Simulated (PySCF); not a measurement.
Several molecules and their computed UV-vis stick spectra, shuffled. The calculation used TDDFT B3LYP/def2-SVPD, vertical, gas phase, core orbitals frozen in the response (PySCF). Geometries: GFN2-xTB; one conformer of each isolated species. Triplets are in the Tamm–Dancoff approximation.

A. `C1[C@H](C)[P@@]1(=O)C=C`
B. `N(F)(F)F`
C. `O[SiH](O)n1cccc1`
D. `C([C@@H](COC)C)#C`
E. `C(=O)=PCCCC`

Lowest singlet levels (six at most, fewer where fewer were computed) with oscillator strengths:

1. 2.79 eV (f 0.001); 4.76 eV (f 0.007); 5.82 eV (f 0.025); 6.03 eV (f 0.010); 6.35 eV (f 0.015); 6.40 eV (f 0.196); T1 2.44 eV
2. 4.87 eV (f 0.125); 5.53 eV (f 0.001); 5.72 eV (f 0.010); 6.56 eV (f 0.001); 6.77 eV (f 0.008); 6.82 eV (f 0.045); T1 4.00 eV
3. 8.14 eV (f 0.009); 8.78 eV (f 0.097 summed over 2 states); 10.53 eV (f 0.000); 10.81 eV (f 0.005 summed over 2 states); 11.00 eV (f 0.011) [of 8 roots; the last level is left out, as the window may have cut its degenerate partner]; T1 6.80 eV
4. 6.72 eV (f 0.000); 6.84 eV (f 0.018); 6.90 eV (f 0.009); 6.91 eV (f 0.001); 7.27 eV (f 0.042); 7.31 eV (f 0.043); T1 5.57 eV
5. 5.05 eV (f 0.003); 5.47 eV (f 0.005); 5.98 eV (f 0.012); 6.12 eV (f 0.098); 6.23 eV (f 0.002); 6.32 eV (f 0.019); T1 4.25 eV

Problem. Match each spectrum to its molecule.

Solution. 1 = E, 2 = A, 3 = B, 4 = D, 5 = C.
- A: S1 at 4.87 eV, HOMO→LUMO (96%); Löwdin shares by element: HOMO carbon 33% or more, oxygen 30%, phosphorus 18% (atoms not listed hold the other 19%); LUMO carbon 67% or more, phosphorus 8%, hydrogen 5% or more (atoms not listed hold the other 20%); HOMO -6.69 and LUMO -1.17 eV.
- B: S1 at 8.14 eV, HOMO→LUMO (97%); Löwdin shares by element: HOMO fluorine 54%, nitrogen 46%; LUMO fluorine 66%, nitrogen 34%; HOMO -9.98 and LUMO 0.05 eV; point group C3v, 1 of its 7 listed states under f = 0.0005.
- C: S1 at 5.05 eV, HOMO→LUMO (97%); Löwdin shares by element: HOMO carbon 84% (atoms not listed hold the other 16%); LUMO hydrogen 27% or more, oxygen 26% or more, silicon 22% (atoms not listed hold the other 24%); HOMO -6.09 and LUMO -0.29 eV.
- D: S1 at 6.72 eV, HOMO-1→LUMO+2 (56%), HOMO-2→LUMO+1 (12%), HOMO-2→LUMO+3 (9%); Löwdin shares by element: HOMO oxygen 60%, carbon 18% or more, hydrogen 4% or more (atoms not listed hold the other 17%); LUMO carbon 44% or more (atoms not listed hold the other 55%); HOMO -7.38 and LUMO 0.43 eV.
- E: S1 at 2.79 eV, HOMO→LUMO (100%); Löwdin shares by element: HOMO phosphorus 45%, carbon 32% or more, oxygen 17%; LUMO carbon 47% or more, oxygen 28%, phosphorus 20%; HOMO -6.29 and LUMO -2.02 eV.

Timing: 5 timed runs behind this (TDDFT B3LYP/def2-SVPD; inputs of 4 to 17 atoms) took 3.7 s to 2 min of wall time each (median 39 s), on one thread of Intel Xeon 6975P-C (where recorded). Some hosts were shared with other jobs, which can slow a run.
